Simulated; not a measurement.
## Abstraction of F: C3H7F + C2H2FSi → C3H7 + C2H2F2Si

Species: C3H7F `CC(C)F`, singlet; C2H2FSi `C#C[SiH]F`, doublet; C3H7 (methylethyl) `C[CH]C`, doublet; C2H2F2Si `C#C[SiH](F)F`, singlet. A radical takes F: the energy is the difference in strength between the C–F bond broken and the Si–F bond made.

Shapes, held fixed at every level: PBE0-D4/def2-TZVP. Programs: an electronic-structure code. The zero-point and thermal change to 298 K, harmonic and unscaled (PBE0-D4/def2-TZVP), is -6.0 kJ/mol.

Problem. Estimate ΔH(298 K) of this reaction.

Solution. The highest level, CCSD(T)/CBS estimate, gives ΔH(298 K) = -193.0 kJ/mol; the levels span -210.5 to -169.6. The column of differences is taken from that level and isn't an error. No measured value is set beside it here. Spin contamination: C2H2FSi (⟨S²⟩ up to 0.82). Open shells run unrestricted. The CBS estimate extrapolates MP2 from def2-TZVPP and def2-QZVPP and adds CCSD(T) − MP2 in the triple-zeta set, cores frozen.

```
                level                   kind  ΔH(298 K) (kJ/mol)  less CCSD(T)/CBS estimate
       MP2/def2-TZVPP    perturbation theory              -201.0                       -8.0
        HF/def2-TZVPP           Hartree–Fock              -210.5                      -17.5
  BHLYP-D4/def2-TZVPP          global hybrid              -198.3                       -5.3
r2SCAN0-D4/def2-TZVPP          global hybrid              -193.5                       -0.5
    B2PLYP/def2-TZVPP          double hybrid              -189.7                       +3.3
        CCSD/def2-SVP  coupled cluster or CI              -169.6                      +23.4
      CCSD/def2-TZVPP  coupled cluster or CI              -194.1                       -1.1
 CCSD(T)/CBS estimate  coupled cluster or CI              -193.0                        0.0
```

Run times: 24 of the runs behind this (inputs of 6 to 11 atoms) needed 1.9 s to 6.4 min of wall time each (median 6.5 s), on 2 threads (processor not recorded). For example: BHLYP-D4/def2-TZVPP single point (4 runs), 2.5 to 7.5 s each; CCSD(T)/def2-SVP single point (4 runs), 1.9 to 8.5 s each; r2SCAN0-D4/def2-TZVPP single point (4 runs), 3.8 to 13 s each; PBE0-D4/def2-TZVP vibrational analysis (4 runs), 67 s to 2.3 min each; CCSD(T)/def2-TZVPP single point (4 runs), 29 s to 6.4 min each. The times give a sense of scale, and aren't a controlled comparison. The program was a development build.
